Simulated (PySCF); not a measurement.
Level of theory and proton affinities: `PBCl` (BClH3P)

Non-hydrogen atoms are numbered in `[PH2:1][BH:2][Cl:3]`.

All levels share the GFN2-xTB structures and the GFN2-xTB thermal terms; only the single-point energies (PySCF) change. Values are proton affinities (298 K, kJ/mol).

```
                    level   P1  Cl3  time
M06-2X/def2-TZVP (grid 3)  794  618  47 s
     ωB97X-D3(BJ)/pcseg-1  803  613  11 s
    TPSSh/6-31G* (grid 3)  808  615  37 s
   B3LYP-D3(BJ)/def2-TZVP  808  634     –
```

Times are wall times for all single points of a level on 1 thread of Intel Xeon @ 2.50GHz, a shared host; the dash marks the run that also made the structures.

The widest spread is that of Cl3: 21 kJ/mol, from 613 to 634.

Caveats: protonation of a hydridic H, with loss of H₂, was not considered.

---

Level of theory and adiabatic energies of losing or gaining an electron: `[S-]c1ccc(-c2cccs2)o1` ([C8H5OS2]-)

All levels share the PBE0-D3(BJ)/def2-SVP structures and the GFN2-xTB thermal terms; only the single-point energies (PySCF) change. Values are adiabatic energies of losing or gaining an electron (0 K, eV).

| level | detachment energy to the radical | time |
| --- | --- | --- |
| B97-2/6-31+G* (grid 1, guess 1e, max cycle 100, fallback True) | 2.12 | 5.2 min |
| ωB97X-D3(BJ)/6-31+G* (grid 1, diis space 4) | 2.22 | 5.9 min |
| ωB97X-D3(BJ)/ma-def2-SVP | 2.30 | – |

Times are wall times for all single points of a level on 1 thread of Intel Xeon @ 2.70GHz, a shared host; the dash marks the run that also made the structures.

The spread: 0.18 eV, from 2.12 to 2.30.

Caveats: structures of the anions come from def2-SVP, which lacks diffuse functions; ma-def2-SVP is a small basis, whose errors can reach tens of kJ/mol.

---

**How the method moves the adiabatic energies of losing or gaining an electron of `CC1COC(=O)OC1` (C5H8O3)**

All levels share the PBE0-D3(BJ)/def2-SVPD structures and the GFN2-xTB thermal terms; only the single-point energies (PySCF) change. Values are adiabatic energies of losing or gaining an electron (0 K, eV).

```csv
level,ionisation energy to the radical cation
PBE-D3(BJ)/6-31G*,9.43
ωB97X-D3(BJ)/ma-def2-SVP,9.93
"B3LYP-D3(BJ)/6-31+G* (grid 2, guess huckel)",10.11
```

The spread: 0.69 eV, from 9.43 to 10.11.

Known limits: ma-def2-SVP is a small basis, whose errors can reach tens of kJ/mol.

Differences come from unrounded values, so a last digit can differ from that of the printed terms.
